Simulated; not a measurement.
B3LYP has the VWN-RPA correlation part, as in Gaussian. 

Cartesian coordinates (Å):
```xyz
44

C      3.2654    -0.5970    -0.4388
C      3.2670     0.5962     0.4285
C      2.7313     0.2092     1.6392
C      2.4162    -1.2232     1.5955
C      2.6949    -1.7030     0.2807
C      1.7087    -2.4801    -0.3573
C      0.6027    -2.9148     0.4139
C     -0.6034    -2.9156    -0.4077
C     -1.7093    -2.4790     0.3626
C     -2.6953    -1.7030    -0.2771
C     -3.2656    -0.5953     0.4401
C     -3.2668     0.5961    -0.4297
C     -2.7312     0.2063    -1.6397
C     -2.4165    -1.2260    -1.5929
C     -1.1746    -1.4193    -2.2173
C     -0.6804    -0.1272    -2.6797
C     -1.6271     0.8962    -2.2409
C     -1.1697     2.0672    -1.6524
C     -1.7099     2.4794    -0.3572
C     -0.6014     2.9157     0.4097
C      0.6021     2.9147    -0.4158
C      1.7105     2.4797     0.3519
C      2.6944     1.7024    -0.2893
C      2.4114     1.2226    -1.6031
C      2.7260    -0.2098    -1.6479
C      1.6200    -0.9009    -2.2442
C      0.6718     0.1215    -2.6821
C      1.1675     1.4146    -2.2240
C      0.2606     2.3397    -1.6537
C      1.1644    -2.0707    -1.6517
C     -0.2659    -2.3432    -1.6479
C      1.1702     2.0704     1.6480
C      1.6274     0.9005     2.2390
C      0.6803    -0.1217     2.6800
C     -0.6718     0.1274     2.6819
C     -1.6202    -0.8958     2.2461
C     -2.7260    -0.2056     1.6484
C     -2.4111     1.2266     1.6005
C     -2.6940     1.7036     0.2857
C     -1.1672     1.4196     2.2210
C     -0.2600     2.3432     1.6487
C     -1.1649    -2.0669     1.6561
C      0.2653    -2.3397     1.6529
C      1.1743    -1.4149     2.2203
```
Charge 0, multiplicity 1.

Q: What vertical ionisation energy (Delta-SCF), dipole moment, total energy, vertical electron affinity (Delta-SCF) and LUMO does B3LYP-D3(BJ)/def2-SVP // GFN2-xTB give?

A: 
```yaml
vertical ionisation energy (Delta-SCF): 7.48 eV
dipole_moment: 0.00 D
total_energy: -1675.2207 Ha
vertical electron affinity (Delta-SCF): 3.02 eV
LUMO: -4.37 eV
```
